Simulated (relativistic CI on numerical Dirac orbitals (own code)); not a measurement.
# Level scheme of Cm⁵⁸⁺

Computed by Dirac-Coulomb-Breit CI, KLI orbitals optimised for each configuration, a model potential for QED, unscaled Slater integrals (own radial code, finite nucleus).

Configuration list (outside the closed core [Ar] 3d10): 4s2 4p6 4d2, 4s2 4p6 4d 4f, 4s2 4p5 4d3, 4s2 4p5 4d2 4f, 4s 4p6 4d3, 4s 4p6 4d2 4f, 4s2 4p6 4f 5s, 4s2 4p6 4d 5s, 4s2 4p6 4d 5p, 4s2 4p6 4d 5d, 4s2 4p5 4d2 5s, 4s2 4p6 4d 5f, 4s2 4p6 4d 5g, 4s2 4p6 5s 5p, 4s 4p6 4d2 5s, 4s2 4p6 4d 6s, 4s2 4p6 4d 6d, 4s2 4p6 4d 6g, 4s2 4p6 4f2, 4s2 4p5 4f3, 4s 4p6 4f3, 4p6 4d4, 4p5 4d5, 4p5 4d4 4f, 4s2 4p6 4f 5p, 4s2 4p5 4f2 5p, 4s 4p6 4f2 5p, 4s2 4p6 5s2, 4s2 4p5 4f 5s2, 4s 4p6 4f 5s2, 4s2 4p6 5p2, 4s2 4p5 4f 5p2, 4s 4p6 4f 5p2, 4p6 4d3 5s, 4p5 4d4 5s, 4p5 4d3 4f 5s, 4s 4p6 4d 5s2, 4s 4p5 4d 4f 5s2, 4p6 4d 4f 5s2. Double excitations out of closed p, d and f shells are left out; levels of such configurations are missing from the list, as are those of other unlisted configurations, and high levels can miss mixing partners. These lack a partner that the ground configuration has and come out too high: 4s2 4p5 4d2 5s, 4s 4p6 4d2 5s.

The lowest level is 4s2 4p6 4d2 3F_2, with 71 % of that term; Hund's rules for 4s2 4p6 4d2 give 3F with J = 2, in agreement.

```csv
No.,Configuration,Term,J,E (cm⁻¹),%,Next component (%),Landé g,Lifetime (s)
1,4s2 4p6 4d2,3F,2,0,71,25 1D,0.773,
2,4s2 4p6 4d2,3P,0,108573,66,33 1S,,1.03e-01
3,4s2 4p6 4d2,3F,3,583606,100,,1.074,2.80e-07
4,4s2 4p6 4d2,3P,2,630299,50,27 1D,1.166,6.00e-07
5,4s2 4p6 4d2,3P,1,648896,99,,1.493,4.76e-07
6,4s2 4p6 4d2,1G,4,649568,74,25 3F,1.054,2.22e-04
7,4s2 4p6 4d2,3F,4,1204783,74,25 1G,1.179,2.15e-07
8,4s2 4p6 4d2,1D,2,1243480,47,46 3P,1.201,2.06e-07
9,4s2 4p6 4d2,1S,0,1357319,66,33 3P,,1.56e-07
10,4s2 4p5 4d3,3D°,2,1968701,28,18 5F°,1.087,5.28e-11
11,4s2 4p5 4d3,5D°,1,2000949,25,23 3P°,1.024,3.34e-11
12,4s2 4p5 4d3,3P°,0,2012226,48,44 5D°,,5.49e-09
13,4s2 4p5 4d3,3F°,3,2026754,26,18 3G°,1.060,1.14e-10
14,4s2 4p5 4d3,5F°,3,2498892,37,22 5D°,1.270,7.89e-11
15,4s2 4p5 4d3,5S°,2,2529984,26,23 3P°,1.508,6.31e-11
16,4s2 4p5 4d3,5G°,4,2532865,31,22 3F°,1.186,1.36e-10
17,4s2 4p5 4d3,5D°,2,2559794,38,34 3F°,1.100,3.30e-11
18,4s2 4p5 4d3,5D°,1,2564908,40,34 3D°,0.999,4.66e-11
19,4s2 4p5 4d3,3G°,5,2576788,33,32 3H°,1.138,6.41e-11
20,4s2 4p5 4d3,5D°,0,2578667,40,38 3P°,,5.40e-11
21,4s2 4p5 4d3,3G°,3,2581280,44,22 3F°,1.026,5.43e-11
22,4s2 4p5 4d3,3F°,4,2581692,29,21 3H°,1.078,7.58e-11
23,4s2 4p5 4d3,3H°,6,2583369,42,26 3I°,1.105,8.02e-03
24,4s2 4p5 4d3,3G°,4,2621904,34,23 3F°,1.091,1.43e-10
25,4s2 4p5 4d3,3D°,2,2628991,33,24 5D°,1.201,6.93e-11
26,4s2 4p5 4d3,3S°,1,2630178,32,26 3P°,1.614,2.91e-11
27,4s2 4p5 4d3,3G°,3,2638767,27,22 3F°,1.137,4.43e-11
28,4s2 4p5 4d3,1H°,5,2671244,31,31 3G°,1.067,1.64e-10
29,4s2 4p5 4d3,3G°,3,2698609,44,22 4s2 4p6 4d 4f 3G°,0.846,2.14e-12
30,4s2 4p5 4d3,3F°,4,2713506,40,20 5D°,1.196,2.73e-10
```

Energies count from the lowest computed level; ° marks odd parity; lifetimes are radiative, by E1, M1, E2, M2, E3 decay to levels of this space only.

The mean weight of the leading LS term, summed over parents, in these 30 levels is 46 %, and that of the leading jj configuration (from the same eigenvectors) 97 %, so jj coupling describes them better and the LS labels are nominal.

At this charge energies of transitions that change n are usually good to better than 1 %, and those within a shell (Δn = 0) to a few per cent.

LS names give the leading component of a level, which can be under half, so a name can repeat, a term be missing and a line seem to break the LS rules.

Cost: the calculation behind this took 23 s of wall time on one thread of Arm Neoverse N1. The host was shared with other jobs, which can slow a run.
